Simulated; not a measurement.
Task: Species: Rf+. Configuration: [Rn] 5f14 7s2 7p1 (not the ground configuration). Method: Dirac Kohn-Sham, PBE, spin-unpolarised, spherical densities, point nucleus; open shells fill j = l - 1/2 first; computed with a radial shooting solver on a logarithmic mesh with Libxc functionals. Some entries of the table are withheld. Estimate them.

| orbital | occ. | eigenvalue (hartree) | r(max) (bohr) |
|---|---|---|---|
| 1s1/2 | 2 | -5798.895 | 0.006307 |
| 2s1/2 | 2 | -1137.938 | 0.03963 |
| 2p1/2 | 2 | (1) | 0.02710 |
| 2p3/2 | 4 | (2) | 0.03777 |
| 3s1/2 | 2 | -298.2626 | 0.1130 |
| 3p1/2 | 2 | -281.4037 | 0.1038 |
| 3p3/2 | 4 | -218.4025 | 0.1247 |
| 3d3/2 | 4 | (3) | 0.09488 |
| 3d5/2 | 6 | (4) | 0.1002 |
| 4s1/2 | 2 | -81.55436 | 0.2505 |
| 4p1/2 | 2 | -73.74220 | (5) |
| 4p3/2 | 4 | -56.34019 | (6) |
| 4d3/2 | 4 | (7) | 0.2708 |
| 4d5/2 | 6 | (8) | 0.2813 |
| 4f5/2 | 6 | -25.95912 | 0.2329 |
| 4f7/2 | 8 | -25.10666 | 0.2374 |
| 5s1/2 | 2 | -19.61462 | (9) |
| 5p1/2 | 2 | -16.33300 | 0.5145 |
| 5p3/2 | 4 | -11.67224 | 0.5906 |
| 5d3/2 | 4 | -7.00057 | 0.6198 |
| 5d5/2 | 6 | -6.32263 | 0.6429 |
| 6s1/2 | 2 | -3.23966 | 1.047 |
| 6p1/2 | 2 | -2.22253 | 1.125 |
| 6p3/2 | 4 | -1.45810 | 1.339 |
| 5f5/2 | 6 | -1.09529 | 0.7356 |
| 5f7/2 | 8 | -0.98541 | 0.7513 |
| 7s1/2 | 2 | -0.50616 | 2.607 |
| 7p1/2 | 1 | (10) | 3.119 |
| 7p3/2 | 0 | (11) | 3.738 |

Result: 
(1) 2p1/2 eigenvalue (hartree): -1100.325
(2) 2p3/2 eigenvalue (hartree): -835.3435
(3) 3d3/2 eigenvalue (hartree): -193.5270
(4) 3d5/2 eigenvalue (hartree): -181.8639
(5) 4p1/2 r(max) (bohr): 0.2456
(6) 4p3/2 r(max) (bohr): 0.2846
(7) 4d3/2 eigenvalue (hartree): -44.52455
(8) 4d5/2 eigenvalue (hartree): -41.52420
(9) 5s1/2 r(max) (bohr): 0.5055
(10) 7p1/2 eigenvalue (hartree): -0.32107
(11) 7p3/2 eigenvalue (hartree): -0.24633

The calculation behind this took 0.22 s (wall time) on one thread (processor not recorded).
